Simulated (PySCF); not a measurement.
# Radial density of Rn²⁺ (radon, charge +2)

UHF, [Xe] 4f14 5d10 6s2 6p4, high-spin 3P determinant. Computed with PySCF 2.14 in def2-TZVPPD with the def2 core potential (60 electrons) (7s6p4d2f, 59 functions), with a scalar-relativistic core potential. This is the valence pseudo-density: the core potential removes the inner electrons and smooths the orbitals near the nucleus.

| r (bohr) | 4πr²ρ (e/bohr) | 4πr²(ρα − ρβ) |
| --- | --- | --- |
| 0.00222 | 1.017e-05 | 0.0000 |
| 0.00374 | 2.798e-05 | 0.0000 |
| 0.00629 | 7.338e-05 | 0.0000 |
| 0.0106 | 0.0001720 | 0.0000 |
| 0.0178 | 0.0003342 | 0.0000 |
| 0.0299 | 0.0005479 | 0.0000 |
| 0.0503 | 0.0007125 | 0.0000 |
| 0.0847 | 0.001241 | 0.0000 |
| 0.142 | 0.006654 | 0.0001 |
| 0.240 | 0.09040 | 0.0016 |
| 0.403 | 2.342 | 0.0425 |
| 0.678 | 21.49 | 0.2688 |
| 1.14 | 15.98 | 0.0140 |
| 1.92 | 4.960 | 1.2781 |
| 3.23 | 0.8680 | 0.3626 |
| 5.42 | 0.009777 | 0.0031 |

Energies and moments cover only the electrons outside the core potential. Spin-orbit coupling is strong in this species (close to jj coupling), so the high-spin LS determinant is a model state, not a physical level.
